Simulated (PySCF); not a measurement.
CH5FS2Si, SMILES C[Si](S)(S)F. Atoms are numbered in the order given.

```xyz
10

C      1.7545    -1.1064     0.2215
Si     0.2075    -0.0885     0.2710
F     -0.0807     0.3465     1.8102
S      0.5239     1.6224    -0.9607
S     -1.5812    -1.1316    -0.2650
H      1.6544    -1.9676     0.8991
H      1.9450    -1.4836    -0.7943
H      2.6214    -0.5071     0.5402
H     -0.7569     2.0439    -0.8748
H     -1.2529    -1.1787    -1.5748
```
Charge 0, spin multiplicity 1.

The structure is a stationary point at PBE0-D3(BJ)/def2-SVP. This is a generated structure with no PubChem entry under its InChIKey; it may be hypothetical. The values are those of a single conformer.

The numbers are results of CAM-B3LYP/def2-TZVP in PySCF, not measurements.

ESP charges are fitted to the potential on shells at 1.4 to 2.0 van der Waals radii. Atomic charges (e):

```
atom  Mulliken  Löwdin  meta-Löwdin    IAO  ESP fit
----  --------  ------  -----------  -----  -------
C1       -0.47   -0.45        -0.62  -0.76    -0.62
Si2       0.61       …         1.10   1.23     0.58
F3       -0.32   -0.01        -0.51  -0.54    -0.25
S4       -0.29       …        -0.31  -0.32    -0.29
S5       -0.28       …        -0.30  -0.32    -0.28
H6        0.15       …         0.14   0.17     0.17
H7        0.14       …         0.14   0.17     0.16
H8        0.14       …         0.14   0.17     0.21
H9        0.16    0.06         0.11   0.11     0.16
H10       0.15    0.06         0.11   0.10     0.15
```

Problem. Some entries are withheld; supply them. (An estimate is asked for; the answer gives what the named calculation found.)

Solution. 
- Si2, Löwdin: -0.39
- S4, Löwdin: 0.16
- S5, Löwdin: 0.16
- H6, Löwdin: 0.14
- H7, Löwdin: 0.14
- H8, Löwdin: 0.14

Computed Mayer and Wiberg (Löwdin basis) orders of the bonds:
| bond | Mayer | Wiberg |
|---|---|---|
| C1–Si2 | 0.99 | 1.23 |
| Si2–F3 | 1.08 | 1.67 |
| Si2–S4 | 1.19 | 1.62 |
| Si2–S5 | 1.17 | 1.59 |
| C1–H6 | 0.95 | 0.89 |
| C1–H7 | 0.94 | 0.89 |
| C1–H8 | 0.94 | 0.89 |
| S4–H9 | 0.95 | 1.01 |
| S5–H10 | 0.94 | 1.01 |
